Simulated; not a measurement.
One geometry of Cu(py)(NH2) (C₅H₇CuN₂), several levels of theory.

```yaml
crystal:
  periodic: [false, false, false]
  atoms:
    - {symbol: Cu, position_ang: [-0.095032, -0.007320, -2.158170]}
    - {symbol: N, position_ang: [-0.048755, 0.000611, -0.243034]}
    - {symbol: C, position_ang: [0.013222, 1.160163, 0.442930]}
    - {symbol: C, position_ang: [0.051647, 1.208091, 1.833343]}
    - {symbol: C, position_ang: [0.026155, 0.011774, 2.553681]}
    - {symbol: C, position_ang: [-0.038793, -1.190206, 1.845355]}
    - {symbol: C, position_ang: [-0.074002, -1.153377, 0.454518]}
    - {symbol: H, position_ang: [0.032334, 2.074689, -0.153935]}
    - {symbol: H, position_ang: [0.100696, 2.174221, 2.338960]}
    - {symbol: H, position_ang: [0.054316, 0.016168, 3.645665]}
    - {symbol: H, position_ang: [-0.062441, -2.152193, 2.360608]}
    - {symbol: H, position_ang: [-0.124039, -2.072624, -0.133229]}
    - {symbol: N, position_ang: [-0.253445, -0.010180, -3.977890]}
    - {symbol: H, position_ang: [0.239789, 0.778122, -4.408423]}
    - {symbol: H, position_ang: [0.178339, -0.837929, -4.400379]}
basis:
  gaussian: {orbitals: def2-TZVPD, initial_orbitals: start.molden}
hamiltonian: {xc: pbe0, dispersion: d4}
scf: {omitted_lower_state_checks: [starts]}
output: {orbitals: {seedname: orbitals}}
```

The file start.molden holds the orbitals of an earlier run on this structure, at another level or in another basis.

```sh
$ dft run in.yaml --threads 2 --pin off --events-out ev --progress --plain --max-ram 32768MiB --backend cuda --devices 0, --max-vram 18GiB
```

Shortened log:

```
Functional definition: PBE0
2133 factors; their error is unknown
mean field evaluation 1: about -52906.9589 eV, gradient 8.3e0 eV
mean field evaluation 2: about -52907.0838 eV, gradient 2.9e-1 eV
mean field evaluation 4: about -52907.1845 eV, gradient 2.7e-3 eV
mean field -52907.18446237 eV, -1944.3031672146 hartree, gradient 1.8e-5 eV, S^2 0.000000; 0 other end points of the search recorded, 0 dependent functions left out
reference -52907.18451124 eV, -1944.3031690105 hartree; 40, 40 occupied and 330, 330 virtual orbitals, 2133 factors
Total energy: -52907.53467269 eV, -1944.3160372061 hartree
Checks for a lower state left out: starts
```

It took 16 s on 2 threads of AMD EPYC 7R13 on a shared host and a share (18 GiB) of an NVIDIA H100 80GB HBM3, peak host memory 0.88 GiB.

First input, but with `gaussian: {orbitals: def2-TZVP, initial_orbitals: start.molden}`, `hamiltonian: {xc: pbe}`, `correlation: {method: rpa, frozen_orbitals: {C: 1, Cu: 9, H: 0, "N": 1}}` and without the key `output` (abridged; 18 s):

```
Functional definition: PBE
mean field -52906.93823739 eV, -1944.2941186134 hartree, gradient 7.3e-6 eV, S^2 0.000000
16 core orbitals not correlated: weight in the atoms' cores, before any rotation towards them, 1.000 or more for the frozen orbitals, at most 0.000 for the correlated occupied ones
Total energy: -52889.85078752 eV, -1943.6661664127 hartree
Checks for a lower state left out: starts
```

The first input with `gaussian: {orbitals: def2-TZVP, initial_orbitals: start.molden}`, `output: {forces: true, orbitals: {seedname: orbitals}}` (abridged; 12 s):

```
Functional definition: PBE0
mean field -52907.05943161 eV, -1944.2985724189 hartree, gradient 1.4e-5 eV, S^2 0.000000
Total energy: -52907.40963722 eV, -1944.3114422377 hartree
Atom 0 force     0.002116     0.000999     0.047864 eV/Å
Atom 1 force     0.000529     0.001891     0.296807 eV/Å
Atom 2 force    -0.004495    -0.234688     0.151783 eV/Å
Atom 3 force    -0.005835    -0.216662    -0.076270 eV/Å
Atom 4 force    -0.018361    -0.000837    -0.291430 eV/Å
Atom 5 force     0.010613     0.215938    -0.078625 eV/Å
Atom 6 force     0.013044     0.235114     0.149203 eV/Å
Atom 7 force    -0.008413    -0.294027     0.158182 eV/Å
Atom 8 force    -0.014942    -0.282852    -0.152991 eV/Å
Atom 9 force    -0.004189    -0.001335    -0.317037 eV/Å
Atom 10 force     0.006312     0.281692    -0.155852 eV/Å
Atom 11 force     0.013860     0.295021     0.155554 eV/Å
Atom 12 force     0.386825    -0.016879    -0.210609 eV/Å
Atom 13 force    -0.197930    -0.245116     0.163005 eV/Å
Atom 14 force    -0.179133     0.261742     0.160415 eV/Å
Dipole moment:     0.276195    -0.002517     1.602569 e Å
Checks for a lower state left out: starts
```

As the first input, with `gaussian: {orbitals: def2-TZVP, initial_orbitals: start.molden}`, `hamiltonian: {xc: {name: r2SCANh}, dispersion: d4}` (abridged; 15 s):

```
Functional definition: r2SCANh
mean field -52917.58949324 eV, -1944.6855450462 hartree, gradient 9.2e-6 eV, S^2 0.000000
Total energy: -52917.70226085 eV, -1944.6896891794 hartree
Checks for a lower state left out: starts
```

First input, but with `gaussian: {orbitals: def2-SVP, initial_orbitals: start.molden}`, `hamiltonian: {xc: {text: "exchange = 0.90*pbe_x + 0.10*exact_x\ncorrelation = pbe_c"}}` (abridged; 7.5 s, on the CPU threads alone):

```
Functional definition: unnamed
mean field -52891.04739129 eV, -1943.7101407903 hartree, gradient 8.4e-6 eV, S^2 0.000000
Total energy: -52891.04744722 eV, -1943.7101428458 hartree
Checks for a lower state left out: starts
```

The first input with `gaussian: {orbitals: def2-TZVP, initial_orbitals: start.molden}`, `hamiltonian: {xc: hf}` (abridged; 13 s):

```
Functional definition: HF
mean field -52826.77042599 eV, -1941.3480058841 hartree, gradient 2.5e-5 eV, S^2 0.000000
Total energy: -52826.77042599 eV, -1941.3480058841 hartree
Checks for a lower state left out: starts
```

First input, but with `gaussian: {orbitals: def2-TZVP, initial_orbitals: start.molden}`, `hamiltonian: {xc: pbe, dispersion: d4}` (abridged; 12 s):

```
Functional definition: PBE
mean field -52906.93837969 eV, -1944.2941238428 hartree, gradient 1.0e-5 eV, S^2 0.000000
Total energy: -52907.35198275 eV, -1944.3093234748 hartree
Checks for a lower state left out: starts
```

Geometry: B3LYP-D4/def2-SVP.

Correlated methods freeze 16 core orbitals. The restricted singlet is unstable towards broken spin symmetry in Hartree–Fock (as tested in another run); at PBE0-D4/def2-TZVPD, PBE0-D4/def2-TZVP, r2SCANh-D4/def2-TZVP, PBE with 10 % exact exchange/def2-SVP and others this wasn't settled. At HF/def2-TZVP the restricted singlet is unstable: a solution with broken spin symmetry lies lower.
